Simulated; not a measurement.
Values are calculated unless marked as measured or tabulated.
Md IV, 98 electrons, occupied as [Rn] 5f11.75 7s0.25 (fractional occupations, a model configuration). Level of theory: Dirac Kohn-Sham, HCTH/407, spin-unpolarised, spherical densities, point nucleus; open shells fill j = l - 1/2 first (a radial shooting solver on a logarithmic mesh with Libxc functionals).

Unscreened Slater integrals over Kohn-Sham orbitals (hartree). Large and small components are both included. Empty in this configuration: 6d3/2.

integral            value
F0(7s1/2,7s1/2)   0.30913
F0(7s1/2,5f7/2)   0.38792
G3(7s1/2,5f7/2)  0.023010
F0(7s1/2,5f5/2)   0.38896
G3(7s1/2,5f5/2)  0.021851
F0(7s1/2,6p3/2)   0.36889
G1(7s1/2,6p3/2)  0.052509
F0(7s1/2,6d3/2)   0.34248
G2(7s1/2,6d3/2)   0.12380
F0(5f7/2,5f7/2)   0.87962
F2(5f7/2,5f7/2)   0.43655
F4(5f7/2,5f7/2)   0.28535
F6(5f7/2,5f7/2)   0.20968
F0(5f7/2,5f5/2)   0.89202
F2(5f7/2,5f5/2)   0.44296
F4(5f7/2,5f5/2)   0.28971
G2(5f7/2,5f5/2)   0.44216
G4(5f7/2,5f5/2)   0.28929
G6(5f7/2,5f5/2)   0.21267
F0(5f7/2,6p3/2)   0.65662
F2(5f7/2,6p3/2)   0.27530
G2(5f7/2,6p3/2)   0.16371
G4(5f7/2,6p3/2)   0.12315
F0(5f7/2,6d3/2)   0.50354
F2(5f7/2,6d3/2)   0.16220
G3(5f7/2,6d3/2)  0.066352
G5(5f7/2,6d3/2)  0.050418
F0(5f5/2,5f5/2)   0.90494
F2(5f5/2,5f5/2)   0.45003
F4(5f5/2,5f5/2)   0.29463
F0(5f5/2,6p3/2)   0.66112
F2(5f5/2,6p3/2)   0.27182
G2(5f5/2,6p3/2)   0.15524
G4(5f5/2,6p3/2)   0.11776
F0(5f5/2,6d3/2)   0.50553
F2(5f5/2,6d3/2)   0.15823
G1(5f5/2,6d3/2)  0.079242
G3(5f5/2,6d3/2)  0.061858
F0(6p3/2,6p3/2)   0.56917
F2(6p3/2,6p3/2)   0.31215
F0(6p3/2,6d3/2)   0.46587
F2(6p3/2,6d3/2)   0.23136
G1(6p3/2,6d3/2)   0.26998
G3(6p3/2,6d3/2)   0.16849
F0(6d3/2,6d3/2)   0.40745
F2(6d3/2,6d3/2)   0.21704

Cost: the calculation behind this took 0.35 s on one thread of Arm Neoverse N1. The host was shared with other jobs.
